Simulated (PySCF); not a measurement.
**`F[C@H]1[C@@H](Br)[C@H]1C(Cl)Cl`, C4H4BrCl2F**

Molfile (atoms numbered from 1):
```
C4H4BrCl2F
     RDKit          3D

 12 12  0  0  0  0  0  0  0  0999 V2000
   -1.1883   -0.7996    1.4565 F   0  0  0  0  0  0  0  0  0  0  0  0
   -1.2168   -0.5274    0.1325 C   0  0  1  0  0  0  0  0  0  0  0  0
   -0.9383    0.8742   -0.3138 C   0  0  1  0  0  0  0  0  0  0  0  0
   -0.6169    2.2376    0.9920 Br  0  0  0  0  0  0  0  0  0  0  0  0
    0.0869   -0.2071   -0.5498 C   0  0  1  0  0  0  0  0  0  0  0  0
    1.3530   -0.2354    0.2539 C   0  0  0  0  0  0  0  0  0  0  0  0
    2.0175   -1.8871    0.2595 Cl  0  0  0  0  0  0  0  0  0  0  0  0
    2.5443    0.8825   -0.4598 Cl  0  0  0  0  0  0  0  0  0  0  0  0
   -1.9750   -1.1246   -0.3608 H   0  0  0  0  0  0  0  0  0  0  0  0
   -1.4815    1.2718   -1.1592 H   0  0  0  0  0  0  0  0  0  0  0  0
    0.2161   -0.5456   -1.5714 H   0  0  0  0  0  0  0  0  0  0  0  0
    1.2001    0.0599    1.2944 H   0  0  0  0  0  0  0  0  0  0  0  0
  1  2  1  0
  2  3  1  0
  3  4  1  0
  3  5  1  0
  5  6  1  0
  6  7  1  0
  6  8  1  0
  5  2  1  0
  2  9  1  6
  3 10  1  6
  5 11  1  6
  6 12  1  0
M  END
```

Theory: TDDFT CAM-B3LYP/def2-SVPD circular dichroism and optical rotation, one conformer, gas phase (PySCF 2.14.0). Geometry: GFN2-xTB.

The molecule is flexible and this is one conformer; a measurement averages over conformers. The calculation is non-relativistic, which matters for the atoms heavier than Zn.

Task: Draw the ECD and absorption spectra from the lowest 8 states, each a Gaussian of half-width 0.3 eV at 1/e height.

Result: 
```csv
E (eV),λ (nm),Δε (L mol⁻¹ cm⁻¹),ε (L mol⁻¹ cm⁻¹)
5.28,235,-0.04,6.97
5.43,228,-0.14,29.8
5.58,222,-0.32,82
5.73,216,-0.36,154
5.88,211,-0.01,215
6.03,206,+0.47,230
6.18,201,+0.59,179
6.33,196,+0.34,99.5
6.48,191,+0.01,83.9
6.63,187,-0.64,237
6.78,183,-2.47,628
6.93,179,-5.80,1160
7.08,175,-8.13,1660
7.23,171,-6.15,2170
```
Δε uses R in velocity form, ε uses f in length form. Only the states computed contribute, so the short-wavelength end is incomplete.

The PySCF run behind this (12 atoms in its input) needed 2.2 min of wall time on one thread of Arm Neoverse V2, with a peak memory of 1.2 GiB. The host was shared with other jobs.
